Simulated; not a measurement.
MnH(CO)5 (C5HMnO5). The state is a singlet with charge 0. Geometry PBE-D4/def2-SVP, basis def2-TZVP.

Cartesian coordinates in Å:
```
Mn 0.0007 0.0398 -0.0213
H 0.0265 1.4300 -0.7636
C -0.0292 -1.5771 0.8424
O -0.0480 -2.5990 1.3883
C 0.9804 -0.4868 -1.4793
O 1.5944 -0.7686 -2.4174
C -0.9712 0.9868 1.2123
O -1.5787 1.6273 1.9587
C -1.5297 -0.1897 -1.0053
O -2.4868 -0.2861 -1.6465
C 1.5389 0.6859 0.7403
O 2.5026 1.1375 1.1917
```

```csv
run,HOMO (eV),LUMO (eV)
A,-8.02,-1.31
B,-6.99,-2.19
C,-6.76,-2.36
D,-10.39,1.11
```

LC-ωPBE has ω = 0.4 bohr⁻¹.

Problem. The runs used LC-ωPBE, PBE, PBE0, r2SCAN. Estimate which is which.

Solution. A PBE0 (25 % exact exchange); B r2SCAN (0 % exact exchange); C PBE (0 % exact exchange); D LC-ωPBE (range-separated). Exact exchange lowers occupied and raises empty levels; among semilocal functionals meta-GGAs tend to open the gap a little, and such runs are hard to tell apart. The gap grows from 4.39 eV (PBE) to 11.50 eV (LC-ωPBE). The restricted singlet is unstable towards broken spin symmetry in Hartree–Fock (as tested in another run); at PBE0-D4/def2-TZVP, r2SCAN-D4/def2-TZVP, PBE-D4/def2-TZVP, LC-ωPBE/def2-TZVP this wasn't settled.

Wall-clock times with 12 atoms in the input: PBE-D4/def2-TZVP single point, 2.9 s; LC-wPBE/def2-TZVP single point, 4.5 s; r2SCAN-D4/def2-TZVP single point, 6 s; PBE0-D4/def2-TZVP single point, 10 s. They ran on 4 threads of Intel Xeon 6975P-C. This isn't a like-for-like benchmark. The hosts were shared with other jobs. The program was a development build.
